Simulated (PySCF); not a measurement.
## Ionisation energy (adiabatic, 0 K with zero-point energy, eV)

These are calculated values, ωB97X-D3(BJ)/ma-def2-TZVP in PySCF (grid level 2) at geometries from PBE0-D3(BJ)/def2-SVP. The prefix ma- adds one diffuse s and one diffuse p function on all atoms but H. Zero-point energies come from unscaled PBE0-D3(BJ)/def2-SVP harmonic frequencies.

| molecule | value |
| --- | --- |
| `CC(C)=C=O` (C4H6O) | 8.31 |
| cyclopentadiene, `C1=CCC=C1` (C5H6) | 8.32 |
| methallyl alcohol, `C=C(C)CO` (C4H8O) | 8.93 |
| 1-butene, `C=CCC` (C4H8) | 9.37 |
| oxazole, `c1cocn1` (C3H3NO) | 9.44 |
| chlorine molecule, `ClCl` (Cl2) | 11.53 |
| `F[Si](F)(F)F` (F4Si) | 15.25 |

Gas phase, one low conformer a species, no spin-orbit coupling; the best conformer of a species may have been missed, which can turn small differences round.

Notes. `F[Si](F)(F)F` (F4Si): F3 and F4 are equivalent in the parent, but the relaxed radical cation is symmetry-broken (Td to C2v), as a Jahn-Teller-type distortion or an artefact of the method; its spin populations, distances and adiabatic value belong to that structure.

Cost: 7 timed runs behind this (inputs of 2 to 13 atoms) needed 15 s to 15 min of wall time each (median 7 min), on one thread of various AMD EPYC, Arm Neoverse and Intel Xeon processors. The hosts were shared, so the times are rough.
